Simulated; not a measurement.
Isomers of CH5BF2Si, relaxed with PBE0-D4/def2-TZVP; electronic energies, one conformer each and not always the lowest. Functionals use def2-TZVPP; CBS adds triple-zeta CCSD(T) − MP2 to the MP2 limit of def2-TZVPP and def2-QZVPP.

Question: Order them by energy at frozen-core CCSD(T)/CBS, lowest first. (An estimate is asked.)
A. `FB(F)C[SiH3]`
B. `BC(F)[SiH2]F`
C. `C[SiH2]B(F)F`
D. `CB(F)[SiH2]F`
E. `CB[SiH](F)F`

Answer: A (0.0 kcal/mol), C (10.2 kcal/mol), E (14.2 kcal/mol), D (15.8 kcal/mol), B (69.7 kcal/mol).

Question: How do MP2/CBS(def2), r2SCAN-D4, ωB97M-V, HF/CBS(def2) place them (kcal/mol, against `FB(F)C[SiH3]`)? (Best estimate.)

Answer: the program gave:
```csv
isomer,MP2/CBS(def2),r2SCAN-D4,ωB97M-V,HF/CBS(def2)
`CB[SiH](F)F`,14.2,16.4,16.6,13.7
`CB(F)[SiH2]F`,16.6,16.5,17.1,16.4
`BC(F)[SiH2]F`,71.1,69.9,69.2,69.7
`C[SiH2]B(F)F`,11.3,10.1,10.8,11.9
```

Wall-clock times of runs on species here: CCSD(T)/def2-TZVPP single point (5 runs), 70 s to 2 min each. They ran on 4 threads of various Arm Neoverse and Intel Xeon processors. Shared hosts; development build.
